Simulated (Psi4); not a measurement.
COS (SMILES O=C=S), singlet, at a GFN2-xTB geometry; MN15/pcseg-1 (Psi4).

This input is right and runs as meant.

Here is a job for Psi4.
```
memory 2 GB

molecule mol {
0 1
O    -0.000000   -0.000000   -1.666869
C    -0.000000   -0.000000   -0.512825
S     0.000000    0.000000    1.025744
}

set {
  basis pcseg-1
  reference rks
}

energy('mn15')
print_variables()
```

It converges to -511.29136 Eh.

Edit:
```diff
 0 1
-O    -0.000000   -0.000000   -1.666869
-C    -0.000000   -0.000000   -0.512825
-S     0.000000    0.000000    1.025744
+O    -0.00000000   -0.00000000   -1.66686897
+C    -0.00000000   -0.00000000   -0.51282480
+C    -0.00000000   -0.00000000   -0.51282480
+S     0.00000000    0.00000000    1.02574379
 }
```

Question: What does the program do after this edit?

Answer: The line of atom 2 was pasted twice. The program stops before any SCF cycle: `qcelemental.exceptions.ValidationError: Following atoms are too close: [(1, np.int64(2), np.float64(0.0))]`.

Edit:
```diff
   reference rks
+  frozen_core df
 }
```

Question: What does the program do after this edit?

Answer: An option was typed that Psi4 doesn't have. The program stops before any SCF cycle: `Fatal Error: FROZEN_CORE is not a valid option.`.

Edit:
```diff
 molecule mol {
-0 1
+0 3
   basis pcseg-1
-  reference rks
+  reference uks
 }
```

Question: Predict the outcome of the edited job.

Answer: The multiplicity was typed as 3. The run ends without an error, but with the wrong result: -511.09189 Eh against -511.29136 Eh for the correct input (125.2 kcal/mol).
